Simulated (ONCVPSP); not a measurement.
## boron (B): ONCV pseudisation with PW91, fully relativistic reference atom.

* Element: B (Z = 5)
* Generator: ONCVPSP 4.0.1
* Type: optimised norm-conserving Vanderbilt (ONCV)
* Functional: PW91
* Relativity: fully relativistic
* Frozen core: [He]
* Valence charge: 3
* Reference configuration: 2s2 2p1
* Partial waves: 2s: rc 1.50 bohr, ncon 4, nbas 8, qcut 4.1 1/bohr, 2 projectors, debl 3.5 Ha; 2p: rc 3.10 bohr, ncon 4, nbas 8, qcut 4.7 1/bohr, 3 projectors, debl 3.3 Ha; d scattering state at 0.42 Ha: rc 2.35 bohr, ncon 4, nbas 8, qcut 4.5 1/bohr, 2 projectors, debl 1.1 Ha
* Local potential: polynomial inside 0.95 bohr (lpopt 5, dvloc0 0 Ha)
* Core correction: Teter function, fcfact 3.5, rcfact 1.05

Open shells are filled in proportion to 2j + 1.

All-electron outer shells of the reference configuration (PW91, scalar-relativistic, ld1.x):

```json
{"shell": "1s", "level (eV)": "-180.88", "outermost node (bohr)": "–", "outermost maximum (bohr)": "0.21"}
{"shell": "2s", "level (eV)": "-9.49", "outermost node (bohr)": "0.46", "outermost maximum (bohr)": "1.52"}
{"shell": "2p", "level (eV)": "-3.65", "outermost node (bohr)": "–", "outermost maximum (bohr)": "1.57"}
```

Does the generator finish with these settings?

Yes, a potential is produced and its reference levels are reproduced.

Estimate the cutoffs (Ha) at which the residual kinetic energy of the hardest occupied pseudo-wave falls to 1 and 0.1 mHa per electron.

11 Ha and 66 Ha. The cutoffs count occupied waves only; projector 3 of the p channel, the hardest unoccupied one, needs 33 Ha at the loose tolerance.

Does the potential have ghost states?

No bound ghost flagged; GHOST(+) flagged for p3/2 at 217.7 eV, p1/2 at 218.0 eV.

Which valence shell sets the plane-wave cutoff?

2s: 11 Ha for 1 mHa per electron, against 6 Ha for 2p.

Tests: 2s2 2p0; 2s1 2p0; 2s2 2p0.5; 2s1 2p1. Which has the largest error in its energy relative to the reference configuration, and how large is it?

2s1 2p0, with +288 meV (all-electron minus pseudo) on +33.74 eV.

Time and hardware: the ONCVPSP run behind this took 8.2 s of wall time on one thread (processor not recorded).
